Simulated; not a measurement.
Minus the highest occupied eigenvalue as an estimate of the ionisation energy, Md60+ to Md79+. The LB94 potential has the -1/r tail that LDA and GGA lack but no energy functional. All-electron calculation, Dirac Kohn-Sham, LB94 model potential, spin-unpolarised, spherical densities, finite nucleus; open shells fill j = l - 1/2 first; Fermi nuclear charge, rms radius 5.89 fm (estimated from 0.836 A^(1/3) + 0.57 fm). Program: a radial shooting solver on a logarithmic mesh with Libxc functionals.

| species | configuration | HOMO | -e(HOMO) (eV) | <r> (bohr) | IE, NIST (eV) | kind |
|---|---|---|---|---|---|---|
| Md60+ | [Kr] 4d5 | 4d5/2 | 3926.7 | 0.275 | 3926 | theory |
| Md61+ | [Kr] 4d4 | 4d3/2 | 4109.6 | 0.265 | 4109 | theory |
| Md62+ | [Kr] 4d3 | 4d3/2 | 4197.9 | 0.264 | 4194 | theory |
| Md63+ | [Kr] 4d2 | 4d3/2 | 4286.9 | 0.263 | 4286 | theory |
| Md64+ | [Kr] 4d1 | 4d3/2 | 4376.6 | 0.261 | 4371 | theory |
| Md65+ | [Kr] | 4p3/2 | 4726.8 | 0.274 | 4720 | theory |
| Md66+ | [Ar] 3d10 4s2 4p5 | 4p3/2 | 4813.2 | 0.273 | 4800 | theory |
| Md67+ | [Ar] 3d10 4s2 4p4 | 4p3/2 | 4900.2 | 0.272 | 4890 | theory |
| Md68+ | [Ar] 3d10 4s2 4p3 | 4p3/2 | 4987.9 | 0.271 | 4970 | theory |
| Md69+ | [Ar] 3d10 4s2 4p2 | 4p1/2 | 5616.7 | 0.242 | 5580 | theory |
| Md70+ | [Ar] 3d10 4s2 4p1 | 4p1/2 | 5714.9 | 0.241 | 5680 | theory |
| Md71+ | [Ar] 3d10 4s2 | 4s1/2 | 5980.1 | 0.246 | 5930 | theory |
| Md72+ | [Ar] 3d10 4s1 | 4s1/2 | 6077.8 | 0.245 | 6030 | theory |
| Md73+ | [Ar] 3d10 | 3d5/2 | 9407.2 | 0.121 | 9430 | theory |
| Md74+ | [Ar] 3d9 | 3d5/2 | 9599.8 | 0.120 | 9620 | theory |
| Md75+ | [Ar] 3d8 | 3d5/2 | 9793.8 | 0.120 | 9810 | theory |
| Md76+ | [Ar] 3d7 | 3d5/2 | 9989.3 | 0.119 | 10020 | theory |
| Md77+ | [Ar] 3d6 | 3d5/2 | 10186.3 | 0.118 | 10220 | theory |
| Md78+ | [Ar] 3d5 | 3d5/2 | 10384.8 | 0.118 | 10410 | theory |
| Md79+ | [Ar] 3d4 | 3d3/2 | 10909.8 | 0.112 | 10930 | theory |

Reference values: NIST Atomic Spectra Database (exp. = measured, semi-emp. = semi-empirical, theory = theoretical value adopted there). Spin polarisation and multiplet splitting are left out.

Beside tabulated values, note that spin-unpolarised runs miss the spin-polarisation part of the exchange energy of open shells.

Timing: 20 timed runs behind this took 0.07 to 0.12 s of wall time each (median 0.09 s), on one thread (processor not recorded).
